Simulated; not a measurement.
Problem. Isoelectronic series with 50 electrons, each ion in its NIST ground configuration. Method: scalar-relativistic Kohn-Sham, r2SCAN, spin-polarised, spherical densities, finite nucleus; open shells are filled with parallel spins first (spin-orbit coupling, left out, can overturn this in heavy ions); meta-GGA in the generalised Kohn-Sham scheme; Fermi nuclear charge, rms radius of each element as measured or else 0.836 A^(1/3) + 0.57 fm; computed with a radial shooting solver on a logarithmic mesh with Libxc functionals. Total energies (hartree) and mean radii <r> (bohr):

ion,configuration,E (hartree),4f up,4d down,4d up,4p down
Re25+,[Kr] 4d10 4f4,-16416.0491,0.4454,0.4556,0.4544,0.4435
Os26+,[Kr] 4d10 4f4,-16947.2992,0.4332,0.4454,0.4442,0.4344
Ir27+,[Kr] 4d10 4f4,-17488.6864,0.4218,0.4356,0.4344,0.4256
Pt28+,[Kr] 4d10 4f4,-18040.2331,0.4111,0.4262,0.4251,0.4171
Hg30+,[Kr] 4d10 4f4,-19174.3529,0.3913,0.4086,0.4075,0.4010
Tl31+,[Kr] 4d10 4f4,-19757.1633,0.3822,0.4003,0.3993,0.3934
Pb32+,[Kr] 4d10 4f4,-20350.6057,0.3735,0.3924,0.3914,0.3860
Bi33+,[Kr] 4d10 4f4,-20954.8360,0.3652,0.3848,0.3838,0.3789
Po34+,[Kr] 4d10 4f4,-21569.9332,0.3573,0.3774,0.3765,0.3721
At35+,[Kr] 4d10 4f4,-22196.2159,0.3498,0.3704,0.3694,0.3655
Rn36+,[Kr] 4d10 4f4,-22833.2726,0.3426,0.3636,0.3627,0.3590
Fr37+,[Kr] 4d10 4f4,-23482.0071,0.3357,0.3570,0.3561,0.3528
Ra38+,[Kr] 4d10 4f4,-24142.1718,0.3291,0.3507,0.3498,0.3468
Ac39+,[Kr] 4d10 4f4,-24814.2364,0.3228,0.3445,0.3437,0.3410
Th40+,[Kr] 4d10 4f4,-25497.5600,0.3167,0.3386,0.3378,0.3353
Pa41+,[Kr] 4d10 4f4,-26193.6026,0.3109,0.3329,0.3322,0.3298
U42+,[Kr] 4d10 4f4,-26900.8334,0.3052,0.3274,0.3266,0.3245
Np43+,[Kr] 4d10 4f4,-27621.6082,0.2998,0.3220,0.3213,0.3193
Pu44+,[Kr] 4d10 4f4,-28353.6611,0.2946,0.3169,0.3162,0.3143
Am45+,[Kr] 4d10 4f4,-29099.1578,0.2896,0.3118,0.3112,0.3094

Estimate the row of Au29+ ([Kr] 4d10 4f4).

Solution. E (hartree) -18602.0971; 4f up 0.4009; 4d down 0.4172; 4d up 0.4161; 4p down 0.4089.

Timing: 21 timed runs behind this took 0.17 to 2.8 s of wall time each (median 0.17 s), on one thread of Arm Neoverse V2. The hosts were shared with other jobs.
